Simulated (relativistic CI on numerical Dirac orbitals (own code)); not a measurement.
**Inner-shell lines of Au63+**

Computed by Dirac-Coulomb-Breit CI, orbitals from a KLI potential per configuration, model QED, unscaled Slater integrals (own radial code, finite nucleus).

CI space (outside the closed core 2s2 2p6): 1s2.3s2.3p4, 1s.3s2.3p5, 1s.3s2.3p4.4p, 1s.3s.3p5.4p, 1s.3s.3p6, 1s2.3s.3p5. Levels of other configurations are missing.

The table holds the strongest lines. The upper levels have an inner-shell vacancy. Auger decay, open to those above the ionisation limit, is not computed, and radiative decays to configurations outside the model are missing too. Absolute energies can be off by a few tenths of a per cent, so close lines can change order. LS names give the leading component, which can be well under half, for lower levels too. Brackets number the levels in order of energy.

| E (eV) | Upper | Lower | A (s⁻¹) | gA (s⁻¹) |
| --- | --- | --- | --- | --- |
| 78360.1 | 1s.3s2.3p5 3P°_2 [10] | 1s2.3s2.3p4 1D_2 [4] | 2.30e+15 | 1.15e+16 |
| 78370.9 | 1s.3s2.3p5 3P°_2 [10] | 1s2.3s2.3p4 3P_1 [3] | 2.41e+15 | 1.20e+16 |
| 78373.2 | 1s.3s2.3p5 1P°_1 [11] | 1s2.3s2.3p4 1D_2 [4] | 4.12e+15 | 1.24e+16 |
| 78827.7 | 1s.3s.3p6 3S_1 [14] | 1s2.3s.3p5 1P°_1 [6] | 1.88e+15 | 5.65e+15 |
| 78840.0 | 1s.3s2.3p5 1P°_1 [11] | 1s2.3s2.3p4 1S_0 [2] | 3.21e+15 | 9.63e+15 |
| 78850.1 | 1s.3s2.3p5 3P°_2 [10] | 1s2.3s2.3p4 3P_2 [1] | 4.92e+15 | 2.46e+16 |
| 78863.1 | 1s.3s2.3p5 1P°_1 [11] | 1s2.3s2.3p4 3P_2 [1] | 7.84e+15 | 2.35e+16 |
| 78866.8 | 1s.3s.3p6 1S_0 [15] | 1s2.3s.3p5 1P°_1 [6] | 8.50e+15 | 8.50e+15 |
| 78867.0 | 1s.3s.3p6 3S_1 [14] | 1s2.3s.3p5 3P°_2 [5] | 7.98e+15 | 2.39e+16 |
| 78867.3 | 1s.3s2.3p5 3P°_1 [12] | 1s2.3s2.3p4 1D_2 [4] | 8.12e+15 | 2.44e+16 |
| 78878.1 | 1s.3s2.3p5 3P°_1 [12] | 1s2.3s2.3p4 3P_1 [3] | 1.59e+15 | 4.76e+15 |
| 78889.4 | 1s.3s2.3p5 3P°_0 [13] | 1s2.3s2.3p4 3P_1 [3] | 9.63e+15 | 9.63e+15 |
| 81877.4 | 1s.3s.3p5.4p 3D_3 [41] | 1s2.3s.3p5 3P°_2 [5] | 1.14e+15 | 8.00e+15 |
| 81884.3 | 1s.3s2.3p4.4p 3D°_3 [16] | 1s2.3s2.3p4 3P_2 [1] | 1.12e+15 | 7.84e+15 |
| 81906.0 | 1s.3s2.3p4.4p 3D°_3 [34] | 1s2.3s2.3p4 1D_2 [4] | 1.14e+15 | 7.97e+15 |
| 81912.2 | 1s.3s2.3p4.4p 5D°_2 [33] | 1s2.3s2.3p4 3P_1 [3] | 8.36e+14 | 4.18e+15 |
| 81929.1 | 1s.3s2.3p4.4p 3F°_2 [38] | 1s2.3s2.3p4 1D_2 [4] | 8.77e+14 | 4.38e+15 |
| 82076.9 | 1s.3s.3p5.4p 3P_2 [63] | 1s2.3s.3p5 3P°_2 [5] | 1.44e+15 | 7.22e+15 |
| 82078.0 | 1s.3s.3p5.4p 5P_3 [64] | 1s2.3s.3p5 3P°_2 [5] | 9.90e+14 | 6.93e+15 |
| 82080.0 | 1s.3s2.3p4.4p 3D°_3 [23] | 1s2.3s2.3p4 3P_2 [1] | 6.76e+14 | 4.73e+15 |
| 82084.3 | 1s.3s2.3p4.4p 3S°_1 [24] | 1s2.3s2.3p4 3P_2 [1] | 1.56e+15 | 4.68e+15 |
| 82087.7 | 1s.3s.3p5.4p 3P_1 [65] | 1s2.3s.3p5 3P°_2 [5] | 2.34e+15 | 7.01e+15 |
| 82089.2 | 1s.3s.3p5.4p 3D_2 [70] | 1s2.3s.3p5 1P°_1 [6] | 1.19e+15 | 5.95e+15 |
| 82094.5 | 1s.3s2.3p4.4p 3P°_2 [25] | 1s2.3s2.3p4 3P_2 [1] | 2.35e+15 | 1.17e+16 |
| 82097.2 | 1s.3s2.3p4.4p 1P°_1 [31] | 1s2.3s2.3p4 1S_0 [2] | 1.47e+15 | 4.42e+15 |
| 82098.4 | 1s.3s2.3p4.4p 3D°_3 [27] | 1s2.3s2.3p4 3P_2 [1] | 1.82e+15 | 1.27e+16 |
| 82100.2 | 1s.3s.3p5.4p 3D_3 [66] | 1s2.3s.3p5 3P°_2 [5] | 1.14e+15 | 7.97e+15 |
| 82102.3 | 1s.3s.3p5.4p 3S_1 [73] | 1s2.3s.3p5 1P°_1 [6] | 1.47e+15 | 4.41e+15 |
| 82103.9 | 1s.3s.3p5.4p 3P_2 [74] | 1s2.3s.3p5 1P°_1 [6] | 1.01e+15 | 5.05e+15 |
| 82104.2 | 1s.3s.3p5.4p 3P_2 [67] | 1s2.3s.3p5 3P°_2 [5] | 9.20e+14 | 4.60e+15 |
| 82108.6 | 1s.3s2.3p4.4p 3D°_3 [49] | 1s2.3s2.3p4 1D_2 [4] | 7.56e+14 | 5.29e+15 |
| 82115.9 | 1s.3s2.3p4.4p 3P°_2 [47] | 1s2.3s2.3p4 3P_1 [3] | 1.28e+15 | 6.40e+15 |
| 82119.6 | 1s.3s2.3p4.4p 3D°_1 [50] | 1s2.3s2.3p4 3P_1 [3] | 1.89e+15 | 5.68e+15 |
| 82124.2 | 1s.3s2.3p4.4p 3F°_3 [54] | 1s2.3s2.3p4 1D_2 [4] | 1.66e+15 | 1.16e+16 |
| 82128.4 | 1s.3s2.3p4.4p 3D°_2 [55] | 1s2.3s2.3p4 1D_2 [4] | 1.14e+15 | 5.72e+15 |

Cost: the calculation behind this took 0.41 s on one thread (processor not recorded).
